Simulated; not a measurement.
Calculated with an electronic-structure code (gas phase, PBE0-D4/def2-TZVP geometries, no zero-point term in ΔE). CCSD(T)/CBS adds triple-zeta CCSD(T) − MP2 to the extrapolated MP2 energy (def2 sets, frozen cores). Functionals use def2-TZVPP. B3LYP here is the variant with VWN-RPA as its local correlation; programs differ in this. Elements past krypton have def2 core potentials. For In outer-core shells are correlated without core-valence functions, which leaves a few kJ/mol of doubt a bond. Scalar relativity is left out up to krypton. Each species was taken in one conformer, which may not be the lowest.

Reaction (redistribution): `[NH2][InH][AlH][OH]` + `CC(C)[O][Zn][F]` → `CC(C)[O][InH][NH2]` + `[OH][AlH][Zn][F]`

`[NH2][InH][AlH][OH]`:

Cartesian coordinates in Å:
```
N 2.178 -0.972 0.453
In 0.689 0.336 0.842
Al -1.411 0.187 -0.776
O -2.666 1.287 -0.442
H 2.168 -1.650 -0.291
H 3.032 -1.031 0.982
H 1.093 1.326 2.197
H -1.612 -0.808 -2.006
H -3.471 1.324 -0.958
```

`CC(C)[O][Zn][F]`:

Cartesian coordinates in Å:
```
C -0.111 -1.131 -0.865
C -0.125 -0.516 0.522
C -1.127 0.619 0.624
O 1.163 -0.101 0.912
Zn 2.042 1.154 0.036
F 3.017 2.374 -0.734
H 0.144 -0.371 -1.616
H -1.087 -1.543 -1.134
H 0.630 -1.930 -0.921
H -0.412 -1.295 1.242
H -2.144 0.278 0.416
H -1.105 1.058 1.623
H -0.887 1.405 -0.105
```

`CC(C)[O][InH][NH2]`:

```xyz
16

C    -0.533   -0.461    1.689
C    -0.730   -0.639    0.193
C    -2.186   -0.465   -0.199
O     0.029    0.299   -0.530
In    2.003    0.176   -0.741
N     2.626    1.922   -1.497
H    -0.808    0.556    1.982
H    -1.142   -1.166    2.262
H     0.514   -0.625    1.967
H    -0.430   -1.669   -0.069
H    -2.521    0.543    0.059
H    -2.824   -1.189    0.315
H    -2.306   -0.598   -1.276
H     2.877   -1.193   -0.241
H     1.933    2.522   -1.918
H     3.499    1.988   -1.996
```

`[OH][AlH][Zn][F]`:

```xyz
6

O    -0.193    1.563    0.754
Al    0.045    0.433   -0.491
Zn    0.066   -1.887    0.279
F     0.082   -3.570    0.828
H    -0.226    2.508    0.613
H     0.226    0.952   -1.983
```

```json
{"level": "B3LYP-D4", "ΔE (kJ/mol)": "-13.6"}
{"level": "ωB97M-V", "ΔE (kJ/mol)": "-13.9"}
{"level": "PBE0", "ΔE (kJ/mol)": "-8.5"}
{"level": "SCS-MP2/def2-QZVPP", "ΔE (kJ/mol)": "-7.2"}
```

Task: What does CCSD(T)/CBS give? (Estimate.)

Result: the program gave: -10.3 kJ/mol. The listed levels differ from it by -3.3, -3.6, 1.8, 3.1 kJ/mol.

Largest T1 diagnostic among the species: 0.016.

In def2-TZVPP, CCSD(T) changes the Hartree–Fock value by +3.4 kJ/mol (the triples alone add −0.8 kJ/mol) and MP2 changes it by +4.7 kJ/mol.

CCSD(T)/CBS has its own doubt, a few kJ/mol and more with outer-core shells, so smaller differences from it don't rank the levels.

Wall times of runs on species here (6 to 16 atoms): PBE0-D4/def2-TZVPP single point (4 runs), 2.9 to 11 s each on 2 to 4 threads, plus one NVIDIA H100 GPU for 2 of the runs; B97M-V/def2-TZVPP single point (3 runs), 3 to 9.5 s each on 2 to 4 threads, plus one NVIDIA H100 GPU for one of the runs; PBE0-D4/def2-TZVP relaxation (4 runs), 34 to 57 s each on 2 to 4 threads, plus one NVIDIA H100 GPU for 2 of the runs; PBE0-D4/def2-TZVP vibrational analysis (3 runs), 97 s to 2.5 min each on 2 to 4 threads, plus one NVIDIA H100 GPU for one of the runs. They ran on AMD EPYC 7R13 or Arm Neoverse V1. The hosts and some GPUs were shared, so the times are rough. The program was a development build.
